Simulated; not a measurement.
trans-MnF2(en)2 (C₄H₁₆F₂MnN₄), 27 atoms. Hardware: 2 threads of AMD EPYC 7R13 on a shared host and a share (18 GiB) of an NVIDIA H100 80GB HBM3.

The 6-31G sets use Cartesian d functions. Correlated methods freeze 15 core orbitals; core or outer-core shells of Mn are correlated, in sets that lack core-valence functions. Single mean-field runs in def2-TZVP are fitted with def2-universal-jkfit.

Q: How many basis functions does each of these runs have, and roughly what does it cost? HF/STO-3G, charge 0 sextet, energy; PBE0-D4/def2-SVP, charge 0 sextet, energy, from earlier orbitals; B3LYP-D4/6-31G, charge 0 sextet, energy; PBE-D4/def2-TZVP, charge 0 quartet, energy, from earlier orbitals; PBE0-D4/def2-TZVP, charge 0 sextet, energy, from earlier orbitals; revPBE-D4/def2-TZVP, charge 0 sextet, energy, from earlier orbitals; B2PLYP/def2-TZVP, charge 0 doublet, energy, from earlier orbitals; B2PLYP/def2-TZVP, charge -1 quintet at the geometry of the charge 0 sextet, energy, from earlier orbitals; PBE-QIDH/def2-TZVP, charge 1 quintet at the geometry of the charge 0 sextet, energy, from earlier orbitals; MP2/def2-TZVP, charge 0 sextet, energy, from earlier orbitals; PBE0-D4/def2-TZVP, charge 0 doublet, energy, from earlier orbitals; RPA@PBE/def2-TZVP, charge 0 doublet, energy, from earlier orbitals.

A: Other jobs shared the machine, so times can vary by a factor of up to 3. A dash marks memory too small to be measured apart from the calling script's.

```
                                                                                                       run  functions  fitting or Cholesky vectors  wall time  peak host memory (GiB)
                                       revPBE-D4/def2-TZVP, charge 0 sextet, energy, from earlier orbitals        451                         1314       17 s                    0.91
                                         PBE0-D4/def2-TZVP, charge 0 sextet, energy, from earlier orbitals        451                         1314       18 s                    0.92
                                         PBE-D4/def2-TZVP, charge 0 quartet, energy, from earlier orbitals        451                         1314       18 s                    0.98
                                        RPA@PBE/def2-TZVP, charge 0 doublet, energy, from earlier orbitals        451                         3241       20 s                     2.5
                                                                   B3LYP-D4/6-31G, charge 0 sextet, energy        151                         1972       20 s                    0.88
                                                                        HF/STO-3G, charge 0 sextet, energy         84                         1214       20 s                       –
PBE-QIDH/def2-TZVP, charge 1 quintet at the geometry of the charge 0 sextet, energy, from earlier orbitals        451                         1314       21 s                     1.8
                                             MP2/def2-TZVP, charge 0 sextet, energy, from earlier orbitals        451                         3242       22 s                    0.93
                                        PBE0-D4/def2-TZVP, charge 0 doublet, energy, from earlier orbitals        451                         1314       25 s                    0.98
                                         B2PLYP/def2-TZVP, charge 0 doublet, energy, from earlier orbitals        451                         1314       28 s                     1.8
 B2PLYP/def2-TZVP, charge -1 quintet at the geometry of the charge 0 sextet, energy, from earlier orbitals        451                         1314       35 s                     1.8
                                          PBE0-D4/def2-SVP, charge 0 sextet, energy, from earlier orbitals        251                         2609       36 s                    0.92
```
